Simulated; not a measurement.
Species: Tc2+. Configuration: [Ar] 3d10 4s2 4p5 4d5 4f1 (not the ground configuration).

Method: scalar-relativistic Kohn-Sham, SCAN, spin-polarised, spherical densities, finite nucleus; open shells are filled with parallel spins first (spin-orbit coupling, left out, can overturn this in heavy ions); meta-GGA in the generalised Kohn-Sham scheme; Fermi nuclear charge, rms radius 4.4112 fm; computed with a radial shooting solver on a logarithmic mesh with Libxc functionals.

Energy parts (Ry):
part                        energy
total                  -8567.38457
kinetic                 8846.82782
electron-nucleus      -20568.87255
Hartree                 3411.60454
exchange-correlation    -256.94438

Orbitals (lengths in bohr, moments of r in powers of bohr):
[
 {"orbital": "1s up", "occ.": "1", "eigenvalue (Ry)": "-1539.167", "<r^4>": "6.532e-06"},
 {"orbital": "1s down", "occ.": "1", "eigenvalue (Ry)": "-1539.151", "<r^4>": "6.532e-06"},
 {"orbital": "2s up", "occ.": "1", "eigenvalue (Ry)": "-222.3521", "<r^4>": "0.001196"},
 {"orbital": "2s down", "occ.": "1", "eigenvalue (Ry)": "-222.2776", "<r^4>": "0.001196"},
 {"orbital": "2p up", "occ.": "3", "eigenvalue (Ry)": "-198.9828", "<r^4>": "0.0008597"},
 {"orbital": "2p down", "occ.": "3", "eigenvalue (Ry)": "-198.9153", "<r^4>": "0.0008591"},
 {"orbital": "3s up", "occ.": "1", "eigenvalue (Ry)": "-40.80168", "<r^4>": "0.05965"},
 {"orbital": "3s down", "occ.": "1", "eigenvalue (Ry)": "-40.75989", "<r^4>": "0.05952"},
 {"orbital": "3p up", "occ.": "3", "eigenvalue (Ry)": "-33.05670", "<r^4>": "0.06570"},
 {"orbital": "3p down", "occ.": "3", "eigenvalue (Ry)": "-33.00278", "<r^4>": "0.06538"},
 {"orbital": "3d up", "occ.": "5", "eigenvalue (Ry)": "-20.59431", "<r^4>": "0.07033"},
 {"orbital": "3d down", "occ.": "5", "eigenvalue (Ry)": "-20.50696", "<r^4>": "0.06943"},
 {"orbital": "4s up", "occ.": "1", "eigenvalue (Ry)": "-7.63239", "<r^4>": "2.340"},
 {"orbital": "4s down", "occ.": "1", "eigenvalue (Ry)": "-7.14708", "<r^4>": "2.306"},
 {"orbital": "4p up", "occ.": "3", "eigenvalue (Ry)": "-5.48624", "<r^4>": "3.542"},
 {"orbital": "4p down", "occ.": "2", "eigenvalue (Ry)": "-4.97689", "<r^4>": "3.524"},
 {"orbital": "4d up", "occ.": "5", "eigenvalue (Ry)": "-2.38544", "<r^4>": "11.51"},
 {"orbital": "4f up", "occ.": "1", "eigenvalue (Ry)": "-0.46974", "<r^4>": "1468"}
]

The highest occupied level is 4f up at -6.391 eV. The density falls to 0.001 e/bohr^3 at r = 4.15 bohr. The spin density at the nucleus is -4.462 e/bohr^3 (1s -0.538, 2s -1.381, 3s 2.358, 4s -4.901). Spin moment in Bohr magnetons: 7.

Empty levels of this run are not shown, since the potential may be unsettled where no density lies.

Cost: the run behind this took 0.3 s on one thread (processor not recorded).
